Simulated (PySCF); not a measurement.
cyclohexane (C₆H₁₂), singlet, geometry from GFN2-xTB.

PySCF was given this input:
```python
from pyscf import gto, scf, mp

mol = gto.M(
    atom='''
C    -0.66197397    1.12297663   -0.67366385
C     0.75407601    1.25299157   -0.12037658
C     1.45787052   -0.10080089   -0.13252080
C     0.66197397   -1.12297663    0.67366385
C    -0.75407601   -1.25299157    0.12037658
C    -1.45787052    0.10080089    0.13252080
H    -0.61416414    0.80216226   -1.71711692
H    -1.16380661    2.09274194   -0.64468925
H     1.32141866    1.97319664   -0.71413349
H     0.70833863    1.62726918    0.90520925
H     1.55338037   -0.44915229   -1.16379724
H     2.46383348   -0.00147979    0.28135615
H     1.16380661   -2.09274194    0.64468925
H     0.61416414   -0.80216226    1.71711692
H    -1.32141866   -1.97319664    0.71413349
H    -0.70833863   -1.62726918   -0.90520925
H    -1.55338037    0.44915229    1.16379724
H    -2.46383348    0.00147979   -0.28135615
''',
    basis='sto-3g',
    verbose=4,
)

mf = scf.RHF(mol)
mf.kernel()

pt = mp.MP2(mf, frozen=6)
pt.kernel()
print('E(MP2) = %.10f' % pt.e_tot)
```

### Question
What does this run give for the MP2 correlation energy, SCF-reference Mulliken (on the basis functions themselves) charges in atom order, SCF-reference HOMO-LUMO gap?

### Answer

The MP2 correlation energy is -0.3049 Eh and the SCF-reference Mulliken (on the basis functions themselves) charges in atom order is C1 -0.10, C2 -0.10, C3 -0.10, C4 -0.10, C5 -0.10, C6 -0.10, H7 0.05, H8 0.05, H9 0.05, H10 0.05, H11 0.05, H12 0.05, H13 0.05, H14 0.05, H15 0.05, H16 0.05, H17 0.05, H18 0.05. The SCF-reference HOMO-LUMO gap comes out as 26.18 eV.
